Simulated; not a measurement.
Cl2Si, triplet, geometry from GFN2-xTB (the spin is typed, not shown lowest).

The program was given this input:
Input:
```yaml
crystal:
  periodic: [false, false, false]
  atoms:
    - {symbol: Si, position_ang: [0.00116356, 0.00485476, 0.75153490]}
    - {symbol: Cl, position_ang: [1.13018859, 1.35003223, -0.31993995]}
    - {symbol: Cl, position_ang: [-1.13114682, -1.35403027, -0.29897114]}
basis:
  gaussian:
    orbitals: cc-pVDZ
hamiltonian:
  xc: {name: B97M-V}
magnetization: {spin_polarized: true, initial_magnetization: 2}
```

Predict the total energy from B97M-V/cc-pVDZ.

-1209.571535 Ha

Estimate the number of basis functions that B97M-V/cc-pVDZ returns for this input.

54

What <S^2> does B97M-V/cc-pVDZ give?

2.003
